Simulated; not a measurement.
Wavefunction ladder for C3H5BCl2, SMILES `C=CCB(Cl)Cl`

```xyz
11

C    -0.6076    0.5377    1.6377
C    -0.4393    0.7003    0.3327
C    -0.4141   -0.4177   -0.6706
B     1.0701   -0.6030   -1.1274
Cl    2.0543   -1.9061   -0.5087
Cl    1.8088    0.5393   -2.2290
H    -0.5970    1.3831    2.3152
H    -0.7676   -0.4436    2.0729
H    -0.2718    1.6986   -0.0641
H    -1.0340   -0.1534   -1.5340
H    -0.8018   -1.3352   -0.2246
```

The species carries charge 0 and has multiplicity 1. The structure was optimised at the PBE0-D4/def2-TZVP level. It is one conformer, not always the lowest. Frozen core, restricted reference. CBS rows extrapolate triple and quadruple zeta; past MP2 they add the triple-zeta difference.

```
     basis      HF (Eh)  MP2 corr.  CCSD corr.       (T)  CCSD(T) total
  def2-SVP  -1059.88051   -0.75375    -0.81455  -0.02578    -1060.72084
def2-TZVPP  -1060.34576   -0.96741    -1.02655  -0.04697    -1061.41928
def2-QZVPP  -1060.37701   -1.04366           –         –              –
 CBS(def2)  -1060.38131   -1.10014    -1.15929     as TZ    -1061.58757
```

Wall times of runs on this molecule (11 atoms): PBE0-D4/def2-SVP single point, 1.3 s; CCSD(T)/def2-SVP single point, 7 s; PBE0-D4/def2-TZVP relaxation, 47 s; CCSD(T)/def2-TZVPP single point, 3.9 min. They ran on 4 threads of Arm Neoverse V2. The hosts were shared, and the program was a development build.
